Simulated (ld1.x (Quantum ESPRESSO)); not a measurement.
Reading a pseudo-wave (Am)

Columns: radius, all-electron u(r) and pseudo u(r) of the 6d shell (level -2.12 eV) of americium in the configuration [Xe] 4f14 5d10 5f6 6s2 6p6 6d1 7s2 7p0; PBEsol, scalar-relativistic, TM scheme, ld1.x (Quantum ESPRESSO) 7.5.

| r (bohr) | all-electron | pseudo |
| --- | --- | --- |
| 0.182 | -0.0838 | -0.0017 |
| 0.365 | -0.0491 | -0.0130 |
| 0.548 | 0.2191 | -0.0415 |
| 0.730 | 0.2385 | -0.0906 |
| 0.912 | 0.0914 | -0.1593 |
| 1.095 | -0.0986 | -0.2426 |
| 1.277 | -0.2678 | -0.3310 |
| 1.460 | -0.3988 | -0.4159 |
| 1.642 | -0.4900 | -0.4880 |
| 1.825 | -0.5483 | -0.5428 |
| 2.007 | -0.5809 | -0.5779 |
| 2.190 | -0.5946 | -0.5950 |
| 2.372 | -0.5948 | -0.5971 |
| 2.555 | -0.5858 | -0.5884 |
| 2.738 | -0.5707 | -0.5725 |
| 2.920 | -0.5516 | -0.5526 |
| 3.102 | -0.5302 | -0.5305 |
| 3.285 | -0.5072 | -0.5072 |
| 3.468 | -0.4834 | -0.4834 |
| 3.650 | -0.4594 | -0.4594 |
| 3.832 | -0.4355 | -0.4355 |
| 4.015 | -0.4118 | -0.4118 |
| 4.198 | -0.3885 | -0.3885 |
| 4.380 | -0.3659 | -0.3659 |
| 4.562 | -0.3440 | -0.3440 |
| 4.745 | -0.3228 | -0.3228 |

(1) How many radial nodes do the two functions have?

(2) At about which radius was the pseudo-wave matched?

(3) Where does each function peak?

(4) Is the pseudo-wave norm-conserving?

Answers

(1) The all-electron 6d function has n − l − 1 = 3 (the table is too coarse to show those close to the nucleus); the pseudo-wave has 0, since the states of the same l below it are removed with the core.

(2) 3.65 bohr. The columns agree to 0.0005 from 3.10 bohr on; several derivatives are matched, so the curves merge somewhat inside the radius.

(3) Outermost all-electron maximum near 2.37 bohr, pseudo maximum near 2.37 bohr (to the table’s step).

(4) Yes: the TM scheme keeps the norm inside the radius equal to the all-electron one, which fixes the energy derivative of the logarithmic derivative at the level.

Time and hardware: the calculation behind this needed 2.7 s (wall time) on one thread (processor not recorded).
